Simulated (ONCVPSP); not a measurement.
**Building the ONCV potential for vanadium (V) (LDA (Perdew-Zunger), non-relativistic).**

- Element: vanadium (V)
- Generator: ONCVPSP 4.0.1
- Type: optimised norm-conserving Vanderbilt (ONCV)
- Functional: LDA (Perdew-Zunger)
- Relativity: non-relativistic
- Frozen core: [Ne]
- Valence charge: 13
- Reference configuration: 3s2 3p6 3d3 4s2
- Partial waves: 3s+4s: rc 1.90 bohr, ncon 4, nbas 8, qcut 5 1/bohr, 2 projectors; 3p: rc 1.20 bohr, ncon 3, nbas 6, qcut 13.5 1/bohr, 1 projector; 3d: rc 1.20 bohr, ncon 3, nbas 8, qcut 13.2 1/bohr, local
- Local potential: the d channel
- Core correction: polynomial model core, fcfact 0.45

All-electron outer shells of the reference configuration (LDA (Perdew-Zunger), non-relativistic, ld1.x):

| shell | level (eV) | outermost node (bohr) | outermost maximum (bohr) |
| --- | --- | --- | --- |
| 2p | -501.66 | – | 0.21 |
| 3s | -68.75 | 0.38 | 0.83 |
| 3p | -43.82 | 0.35 | 0.84 |
| 3d | -5.56 | – | 0.88 |
| 4s | -4.80 | 1.18 | 2.76 |

Results:

```json
{
  "Cutoffs needed": "60 Ha and 69 Ha (the cutoffs (Ha) at which the residual kinetic energy of the hardest occupied pseudo-wave falls to 1 and 0.1 mHa per electron)",
  "Ghost test": "no bound ghost flagged; GHOST(+) flagged for s at 102.6 eV",
  "Configuration tests": "1 of 4 tests not solved or not reliable",
  "rms error of d²Exc/dni dnj": "3.38 mHa without and 1.18 mHa with the model core"
}
```

Generation and tests took about 1.5 s on one core of a shared server CPU.
